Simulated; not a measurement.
`F[SiH2]C[TeH]` + `C[NH][GeH3]` → `F[SiH2][GeH3]` + `CNC[TeH]`  (redistribution)

Isolated molecules relaxed with PBE0-D4/def2-TZVP; ΔE leaves out vibrations. CCSD(T)/CBS is the MP2 limit (def2-TZVPP, def2-QZVPP) plus CCSD(T) − MP2 in def2-TZVPP, frozen cores. Functionals use def2-TZVPP. B3LYP here is the variant with VWN-RPA as its local correlation; programs differ in this. def2 core potentials past Kr. For Ge, Te outer-core shells are correlated without core-valence functions, which leaves a few kJ/mol of doubt a bond. Scalar relativity is left out up to krypton. One conformer a species, not always the lowest.

`F[SiH2]C[TeH]`:

Cartesian coordinates in Å:
```
F 0.970 -1.666 0.309
Si -0.466 -0.986 0.103
C -0.303 0.854 0.275
Te 1.131 1.667 -1.109
H -0.958 -1.339 -1.248
H -1.354 -1.544 1.155
H -0.044 1.171 1.285
H -1.251 1.325 0.000
H 2.275 0.517 -0.770
```

`C[NH][GeH3]`:

Cartesian coordinates in Å:
```
C -1.029 -0.610 0.733
N 0.389 -0.386 0.527
Ge 0.894 0.801 -0.783
H -1.190 -1.208 1.634
H -1.542 -1.112 -0.100
H -1.530 0.349 0.895
H 0.901 -1.256 0.483
H 2.429 0.796 -0.833
H 0.350 2.179 -0.374
H 0.329 0.447 -2.182
```

`F[SiH2][GeH3]`:

Z-matrix (Å, degrees):
```
Si
Ge 1 2.380
F 1 1.606 2 109.6
H 1 1.485 2 111.2 3 -119.0
H 1 1.486 2 111.2 3 119.0
H 2 1.539 1 108.9 3 179.7
H 2 1.536 1 110.9 3 60.3
H 2 1.536 1 110.9 3 -60.9
```

`CNC[TeH]`:

```xyz
11

C     1.579   -0.450    0.098
N     0.519    0.477   -0.240
C    -0.756    0.088    0.291
Te   -2.199    1.633   -0.146
H     2.512   -0.122   -0.364
H     1.382   -1.488   -0.216
H     1.728   -0.453    1.181
H     0.455    0.606   -1.242
H    -0.684    0.001    1.375
H    -1.171   -0.850   -0.104
H    -3.367    0.559   -0.630
```

| level | ΔE (eV) |
| --- | --- |
| B3LYP-D4 | 0.61 |
| HF/def2-TZVPP | 0.73 |
| HF/def2-QZVPP | 0.74 |
| SCS-MP2/def2-QZVPP | 0.78 |

**Question.** What does CCSD(T)/CBS give? (An estimate is asked.)

**Answer.** The program gave: +0.70 eV. The listed levels differ from it by -0.09, 0.03, 0.04, 0.08 eV.

Largest T1 diagnostic among the species: 0.012.

From PBE to PBE0 (25 % exact exchange), in def2-TZVPP and without D4, ΔE moves by +0.07 eV. The D4 term adds +0.04 eV with B3LYP and +0.02 eV with PBE0; it sums over pairs of atoms, weighted by their polarisabilities, and B3LYP, whose exchange is more repulsive, gets the larger term.

CCSD(T)/CBS has its own doubt, a few kJ/mol and more with outer-core shells, so smaller differences from it don't rank the levels.

Wall-clock times of runs on species here (8 to 11 atoms): PBE0-D4/def2-TZVPP single point (4 runs), 2.1 to 4 s each; B3LYP-D4/def2-TZVPP single point (4 runs), 3.1 to 6.5 s each; MP2/def2-QZVPP single point (4 runs), 15 to 35 s each; PBE0-D4/def2-TZVP relaxation (4 runs), 15 to 39 s each; PBE0-D4/def2-TZVP vibrational analysis (3 runs), 70 s to 2.8 min each; CCSD(T)/def2-TZVPP single point (4 runs), 46 s to 3.4 min each. They ran on 2 to 4 threads of Arm Neoverse V2 (where recorded). Some hosts were shared with other jobs. The program was a development build.
